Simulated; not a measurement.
The numbers below are computed, except where a source is named.
Neutral dubnium, 105 electrons, occupied as [Rn] 5f14 6d3.5 7s1 7p0.5 (fractional occupations, a model configuration). Level of theory: scalar-relativistic Kohn-Sham, PBE, spin-unpolarised, spherical densities, point nucleus (a radial shooting solver on a logarithmic mesh with Libxc functionals).

Radial electron density D(r) = 4 pi r^2 rho(r):

```
   r/bohr * D(r) (the largest magnitude, 214, reaches the edge; | marks zero)
 0.001296 |               *
 0.001533 |                  *
 0.001814 |                     *
 0.002146 |                        *
 0.002538 |                            *
 0.003003 |                               *
 0.003524 |                                  *
 0.004168 |                                     *
 0.004931 |                                       *
 0.005833 |                                        *
   0.0069 |                                        *
 0.008162 |                                       *
 0.009656 |                                     *
  0.01142 |                                   *
   0.0134 |                                  *
  0.01586 |                                   *
  0.01876 |                                      *
  0.02219 |                                           *
  0.02625 |                                                 *
  0.03105 |                                                     *
  0.03673 |                                                      *
  0.04345 |                                                   *
  0.05099 |                                              *
  0.06031 |                                           *
  0.07135 |                                             *
   0.0844 |                                                   *
  0.09984 |                                                      *
   0.1181 |                                                 *
   0.1397 |                                         *
   0.1653 |                                   *
   0.1939 |                                     *
   0.2294 |                                        *
   0.2714 |                                     *
    0.321 |                           *
   0.3798 |                  *
   0.4492 |               *
   0.5314 |               *
   0.6286 |              *
   0.7377 |           *
   0.8727 |        *
    1.032 |     *
    1.221 |    *
    1.445 |  *
    1.709 | *
    2.021 |*
    2.391 |*
    2.806 *
    3.319 *
    3.927 *
    4.645 *
    5.495 *
      6.5 *
    7.689 *
    9.096 *
    10.67 *
    12.63 *
    14.94 *
```

D(r) has 5 maxima, at r = 0.00627, 0.0345, 0.0990, 0.237, 0.544 bohr, and minima at 0.0137, 0.0613, 0.171, 0.468 bohr, inside which lie 1.79, 10.64, 30.27, 63.19 electrons.

Time and hardware: the calculation behind this took 0.31 s of wall time on one thread of Arm Neoverse N1. The host was shared with other jobs.
